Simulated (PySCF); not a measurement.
Isomers C$_{11}$H$_{7}$F:

A. SMILES C#C[C@H]1C=Cc2ccc(F)cc21
B. SMILES C#CCC#Cc1cccc(F)c1
C. SMILES C#Cc1ccc(F)cc1C1=CC1
D. SMILES C#CC1=CC(=C)C(F)=C1C#CC

Spectrum 1. $^{1}$H NMR (400 MHz, computed): δ 7.94 (m, 1H), 7.68 (t, 1H), 7.48 (m, 1H), 7.32 (m, 1H), 3.14 (s, 1H), 1.41 (m, 2H). $^{13}$C{$^{1}$H} NMR (computed): δ 173.2 (C), 142.3 (CH), 138.0 (C), 124.2 (C), 123.5 (CH), 123.2 (C), 121.5 (CH), 121.1 (CH), 93.8 (CH), 87.2 (C), 7.9 (CH2).

Spectrum 2. $^{1}$H NMR (400 MHz, computed): δ 7.59 (m, 1H), 7.58 (m, 1H), 7.42 (m, 1H), 7.28 (m, 1H), 3.60 (d, 2H), 1.56 (t, 1H). $^{13}$C{$^{1}$H} NMR (computed): δ 172.7 (C), 135.5 (CH), 133.6 (CH), 130.0 (C), 125.7 (CH), 121.1 (CH), 95.1 (C), 88.1 (C), 82.6 (C), 76.1 (CH), 12.6 (CH2).

Spectrum 3. $^{1}$H NMR (400 MHz, computed): δ 6.42 (m, 1H), 6.17 (m, 1H), 6.11 (m, 1H), 3.21 (s, 1H), 2.37 (s, 3H). $^{13}$C{$^{1}$H} NMR (computed): δ 169.8 (C), 150.5 (C), 132.8 (C), 131.6 (CH2), 128.1 (CH), 113.1 (C), 109.4 (C), 97.6 (CH), 83.6 (C), 77.1 (C), 6.5 (CH3).

Spectrum 4. $^{1}$H NMR (400 MHz, computed): δ 7.65 (m, 1H), 7.63 (m, 1H), 7.36 (m, 1H), 7.05 (d, 1H), 6.59 (m, 1H), 4.31 (m, 1H), 1.57 (d, 1H). $^{13}$C{$^{1}$H} NMR (computed): δ 172.0 (C), 153.7 (C), 145.4 (C), 143.9 (CH), 139.9 (CH), 127.3 (CH), 120.3 (CH), 118.4 (CH), 83.8 (C), 77.0 (CH), 43.4 (CH).

- geometry from GFN2-xTB
- σ from GIAO-PBE0/pcSseg-1
- code: PySCF 2.14.0 with density-fitted response routines
- non-relativistic Hamiltonian, one computed conformer, no solvent, rapidly exchanging positions averaged

References, each an isolated molecule treated in the same way: TMS for $^{1}$H (σref 31.72) and $^{13}$C (σref 186.93). Splittings of carbon signals by F and P are missing where no couplings were computed. Where no couplings were computed, multiplicities follow the n + 1 count of equivalent neighbours, and m marks all less simple cases (inequivalent or close neighbours, rings, F or P nearby). Shifts are as computed. Against solution values, carbons near 30 ppm lie about +3 ppm off and those near 130 ppm about +5 ppm. Of 1211 compounds with measured shifts, 218 miss one by over three times the rms of a fit or turn the order of signals round; such compounds aren't used in these exercises.

Question: Match each spectrum to its structure.

Answer: 1–C, 2–B, 3–D, 4–A.

- Spectrum 1 (C): 11 $^{13}$C signals; δC 173.2 is an aromatic carbon bearing fluorine; δC 123.2 is a fully substituted alkene carbon.
- Spectrum 2 (B): 11 $^{13}$C signals; δC 172.7 is an aromatic carbon bearing fluorine; δC 135.5 is an aromatic CH.
- Spectrum 3 (D): 11 $^{13}$C signals; δC 150.5 is a fully substituted alkene carbon; δC 132.8 is a fully substituted alkene carbon.
- Spectrum 4 (A): 11 $^{13}$C signals; δC 172.0 is an aromatic carbon bearing fluorine; δC 143.9 is an alkene CH.

Time and hardware: 4 timed runs behind this (PBE0/pcSseg-1 NMR shielding; inputs of 19 atoms) took 58 to 82 s of wall time each, on one thread of Arm Neoverse V1. The hosts were shared with other jobs, which can slow a run.
